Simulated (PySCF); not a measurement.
Radial density of At+ (astatine, charge +1)

BP86, [Xe] 4f14 5d10 6s2 6p4, high-spin 3P determinant. All numbers are calculated (PySCF 2.14, scalar relativity by spin-free X2C-1e, in x2c-QZVPPall (16s10p9d6f1g, 142 functions)).

| r (bohr) | 4πr²ρ (e/bohr) | 4πr²(ρα − ρβ) |
| --- | --- | --- |
| 0.0172 | 106.5 | 0.0145 |
| 0.0290 | 126.6 | 0.0271 |
| 0.0488 | 162.6 | 0.0105 |
| 0.0821 | 126.9 | 0.0057 |
| 0.138 | 152.9 | 0.0395 |
| 0.232 | 88.72 | 0.0302 |
| 0.390 | 95.75 | 0.0210 |
| 0.657 | 33.34 | 0.2188 |
| 1.10 | 18.05 | -0.0333 |
| 1.86 | 5.315 | 1.0321 |
| 3.13 | 1.316 | 0.5411 |
| 5.26 | 0.05148 | 0.0209 |
| 8.84 | 2.875e-05 | 0.0000 |

Densities and radii are taken from the X2C orbitals without a picture-change correction, which distorts them close to the nucleus.

Spin-orbit coupling is strong in this species (close to jj coupling), so the high-spin LS determinant is a model state, not a physical level.

(1) Where is the radial spin density 4πr²(ρα − ρβ) most negative, and why is it negative at all?

## Answers

(1) Around r = 1.10 bohr, down to -0.0333 e/bohr: exchange with the open shell polarises the paired shells in an unrestricted calculation.
